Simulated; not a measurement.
Reaction (formal exchange of groups at a B–O bond): `COB(C)O` + SiH₄ → `CB(O)[SiH3]` + CH₃OH

Calculated with an electronic-structure code (gas phase, PBE0-D4/def2-TZVP geometries, no zero-point term in ΔE). CCSD(T)/CBS adds triple-zeta CCSD(T) − MP2 to the extrapolated MP2 energy (def2 sets, frozen cores). This one scheme is used for every species. DFT in def2-TZVPP. Each species was taken in one conformer, which may not be the lowest.

CCSD(T)/CBS gives +38.3 kcal/mol.

Another level gave +39.1 kcal/mol. Which?
A. BLYP-D4/def2-TZVPP
B. CCSD(T)/def2-TZVPP
C. BHLYP-D4/def2-TZVPP
D. PBE0/def2-TZVPP

B. CCSD(T)/def2-TZVPP 39.1, BHLYP-D4 40.8, PBE0 36.2, BLYP-D4 37.7 kcal/mol.

Largest T1 diagnostic among the species: 0.013.

Leaving LDA and LC-ωPBE aside and taking each functional with its dispersion term where it has one, the values, not all of them listed here, spread over 6.1 kcal/mol, from revPBE-D4 to BHLYP-D4. LDA lies +3.3 kcal/mol from PBE without D4. In def2-TZVPP, CCSD(T) changes the Hartree–Fock value by −3.9 kcal/mol (the triples alone add −0.4 kcal/mol) and MP2 changes it by −2.9 kcal/mol.

CCSD(T)/CBS has its own doubt, a few kJ/mol and more with outer-core shells, so smaller differences from it don't rank the levels.

Wall times of runs on species here (5 to 12 atoms): revPBE-D4/def2-TZVPP single point (4 runs), 1 to 2.8 s each; CCSD(T)/def2-TZVPP single point (4 runs), 1 s to 4.9 min each. They ran on 2 to 4 threads of Intel Xeon Platinum 8259CL (where recorded). Some hosts were shared, and the program was a development build.
